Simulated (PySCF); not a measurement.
An unknown is described by computed data only.

Elements present: C, H, O, P and Si. Monoisotopic mass: 195.9781 u.

- 13C NMR: chemical shifts (computed TMS as zero) by class: 143.5 (1 C), 137.4 (1 C) ppm [GIAO PBE0/pcSseg-1]
- Rotational structure: rotational constants A, B, C: 1.322, 0.472, 0.416 GHz [GFN2-xTB]
- Dipole: 1.16 D [PBE0/pcSseg-1]
- 1H NMR: chemical shifts (computed TMS as zero) by class: 6.38 (1 H), 6.15 (1 H), 5.85 (1 H), 5.54 (2 H), 5.12 (3 H), 4.64 (2 H), 4.29 (3 H) ppm [GIAO PBE0/pcSseg-1]
- NMR, other nuclei: isotropic shieldings of nuclei other than C and H, by class: 328 (1 O), 362 (1 Si), 390 (1 Si), 403 (1 Si), 432 (1 Si), 658 (1 P) ppm [GIAO PBE0/pcSseg-1]

The electronic properties come from PySCF, for the isolated species, density fitting. Levels stand in brackets. The structure is a single GFN2-xTB conformer in the gas phase; no vibrational or solvent corrections. GFN2-xTB frequencies show an imaginary mode (46i cm⁻¹), so this geometry is no minimum at that level. NMR values are class means; diastereotopic atoms form classes of their own.

Task: Which formula fits the mass and the elements?

Result: C2H13OPSi4 (calculated 195.9781). No other formula that holds each of these elements comes within 0.0003 u with a fitting electron parity and a possible valence count.

Task: What is the compound? Reason from the data.

Result: Numbering: `[CH2:1]=[CH:2][SiH2:3][P:4]([SiH3:5])[SiH2:6][O:7][SiH3:8]`. 2 carbons fall into 2 classes; from least to most shielded: terminal =CH2 carbon [C1] (143.5 ppm), alkene CH carbon [C2] (137.4 ppm). Hydrogen classes from least to most shielded: 1 H on a terminal =CH2 carbon, C1 (6.38 ppm), 1 H on an alkene CH carbon, C2 (6.15 ppm), 1 H on a terminal =CH2 carbon, C1 (5.85 ppm), 2 H on an oxygen-bound silicon, Si6 (5.54 ppm), 3 H on an oxygen-bound silicon, Si8 (5.12 ppm), 2 H on an SiH2 silicon, Si3 (4.64 ppm), 3 H on an SiH3 silicon, Si5 (4.29 ppm). The other shieldings belong to: 328 ppm, siloxane oxygen [O7]; 362 ppm, oxygen-bound silicon [Si6]; 390 ppm, oxygen-bound silicon [Si8]; 403 ppm, SiH2 silicon [Si3]; 432 ppm, SiH3 silicon [Si5]; 658 ppm, three-coordinate phosphorus [P4]. The optimised geometry has point group C1 and is an asymmetric top. Structure: `C=C[SiH2]P([SiH3])[SiH2]O[SiH3]`. Computed isomers that give other values at the same levels: `C[SiH2][Si@H]([SiH2]P)[SiH2]C=O` (13C chemical shifts (computed TMS as zero) by class: 257.7 (1 C), -7.1 (1 C) ppm). The assignments are read from this structure; whether some other isomer fits the data as well wasn't checked.

Shape of the structure used: `[CH2:1]=[CH:2][SiH2:3][P:4]([SiH3:5])[SiH2:6][O:7][SiH3:8]`: C1–C2–Si3–P4 101°, C2–Si3–P4–Si5 47°, Si3–P4–Si6–O7 170°, P4–Si6–O7–Si8 31°.

Timing: of two timed runs behind this (PBE0/pcSseg-1 NMR shielding; inputs of 21 atoms), the shorter needed 47 s of wall time and the longer 57 s, on one thread of Arm Neoverse V2. The hosts were shared, so the times are rough.
